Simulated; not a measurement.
`C#C[O][Ga]([OH])[Cl]` + H₂ → `[OH][GaH][Cl]` + `C#CO`  (hydrogenolysis of a Ga–O bond)

Gas-phase electronic energies from the program, PBE0-D4/def2-TZVP geometries. CCSD(T)/CBS is the MP2 limit (def2-TZVPP, def2-QZVPP) plus CCSD(T) − MP2 in def2-TZVPP, frozen cores. This one scheme is used for every species. DFT in def2-TZVPP. HSE06 is defined as in plane-wave codes. For Ga outer-core shells are correlated without core-valence functions, which leaves a few kJ/mol of doubt a bond. Scalar relativity is left out up to krypton. Each species was taken in one conformer, which may not be the lowest.

`C#C[O][Ga]([OH])[Cl]`:

Cartesian coordinates in Å:
```
C -1.224 -2.041 -0.954
C -0.769 -1.225 -0.200
O -0.294 -0.368 0.636
Ga 0.678 1.078 0.156
O 1.209 2.092 1.490
Cl 1.107 1.462 -1.861
H -1.630 -2.766 -1.616
H 0.923 1.768 2.349
```

H₂:

```xyz
2

H     0.315    0.166    0.112
H    -0.315   -0.166   -0.112
```

`[OH][GaH][Cl]`:

```xyz
5

O    -1.260   -0.170    0.506
Ga    0.287    0.436   -0.110
Cl    1.689   -1.079   -0.694
H    -1.318   -1.129    0.518
H     0.602    1.941   -0.219
```

`C#CO`:

```xyz
5

C    -1.015    0.410   -0.201
C     0.100   -0.024   -0.142
O     1.315   -0.490   -0.154
H    -2.004    0.794   -0.248
H     1.604   -0.690    0.744
```

| level | ΔE (kJ/mol) |
| --- | --- |
| HSE06-D4 | 29.5 |
| r2SCAN | 36.6 |

Question: What does CCSD(T)/CBS give? (An estimate is asked.)

Answer: The calculation gave: +36.6 kJ/mol. The listed levels differ from it by -7.1, 0.0 kJ/mol.

Question: What do rigid-rotor, harmonic-oscillator terms from PBE0-D4/def2-TZVP frequencies (298.15 K, 1 bar) make of the CCSD(T)/CBS value? (An estimate is asked.)

Answer: Computed: ΔZPE = +15.8 kJ/mol, ΔH = +46.9 kJ/mol, ΔS = 34 J/(mol·K), ΔG = +36.8 kJ/mol.

Largest T1 diagnostic among the species: 0.014.

In def2-TZVPP, CCSD(T) changes the Hartree–Fock value by +14.0 kJ/mol (the triples alone add +4.3 kJ/mol) and MP2 changes it by +21.7 kJ/mol. At CCSD(T), def2-SVP lies +5.1 kJ/mol from the extrapolated value and def2-TZVPP +4.7 kJ/mol. Leaving LDA and LC-ωPBE aside and taking each functional with its dispersion term where it has one, the values, not all of them listed here, spread over 11.9 kJ/mol, from B97M-V to BLYP-D4.

CCSD(T)/CBS has its own doubt, a few kJ/mol and more with outer-core shells, so smaller differences from it don't rank the levels.

Wall times of runs on species here (2 to 8 atoms): BLYP-D4/def2-TZVPP single point (4 runs), 0.1 to 2.6 s each on 2 to 4 threads; PBE0-D4/def2-TZVPP single point (4 runs), 0.05 to 4.1 s each on 2 to 4 threads; HSE06-D4/def2-TZVPP single point, 2.1 s on 2 threads; PBE0-D4/def2-TZVP relaxation (4 runs), 0.15 to 47 s each on 2 to 4 threads; CCSD(T)/def2-QZVPP single point (2 runs), 0.15 to 33 s each on 2 to 4 threads; PBE0-D4/def2-TZVP vibrational analysis (4 runs), 0.15 s to 3.1 min each on 2 to 4 threads. The processor was Arm Neoverse V2 (where recorded). Some hosts were shared, and the program was a development build.
